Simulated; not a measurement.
Input:
A basis named .json is the Basis Set Exchange file of that set.

Input:
```yaml
crystal:
  periodic: [false, false, false]
  atoms:
    - {symbol: N, position_ang: [0.17179256, 0.21719815, 0.17938509]}
    - {symbol: H, position_ang: [-0.29166902, -0.45401269, 0.77957238]}
    - {symbol: H, position_ang: [-0.53335689, 0.68929411, -0.37327670]}
    - {symbol: H, position_ang: [0.78301799, -0.28839223, -0.45016018]}
    - {symbol: H, position_ang: [-1.16053999, -1.46727622, -1.21183115]}
basis:
  gaussian:
    orbitals: def2-QZVPPD.json
    fitting: {mean_field: def2-universal-jkfit, correlation: def2-QZVPPD-RIFIT.json}
magnetization: {spin_polarized: true, initial_magnetization: 1}
correlation: {method: mp2, electrons: outside_noble_gas}
```

**Question.** What final total energy does it print?

**Answer.** -56.97401 Eh (RI-MP2/def2-QZVPPD). The basis has 195 functions.
